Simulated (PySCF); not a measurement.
**A small calculation by hand: oscillator strength and radiative lifetime**

C₂HCl₂, SMILES Cl[C]=CCl (connectivity only; charge and spin as stated), charge +1, multiplicity 1.

The structure is a stationary point at B3LYP-D3(BJ)/def2-SVP. The multiplicity is an assumed one; other spin states were not compared. The isomer is the one that the SMILES or the coordinates give; other isomers of the formula were not compared.

TDA-PBE0/def2-SVPD run with PySCF puts the first singlet state with f over 0.02 at 6.20 eV (vertical), with the transition dipole (0.080, -0.440, 0.000) in atomic units.

Q: Find the oscillator strength, the wavelength and the radiative lifetime that this transition would have in vacuum if emission retraced absorption.

A: 
|μ|² = 0.2000 au, so |μ| = 1.14 D. ΔE = 6.20/27.211 = 0.2278 hartree. f = (2/3) ΔE |μ|² = 0.030 (the program prints 0.030).
λ = 1239.84/6.20 = 200 nm; ν = 50006 cm⁻¹.
Einstein's coefficient A = 0.6670 ν² f s⁻¹ (ν in cm⁻¹) = 5.1e7 s⁻¹, so τ = 1/A = 20 ns. This state is S4; the lower singlets have f = 0.000, 0.007, 0.000. The figure is the radiative limit of this one transition; relaxation, internal conversion, crossing to triplets and a medium change what is measured.
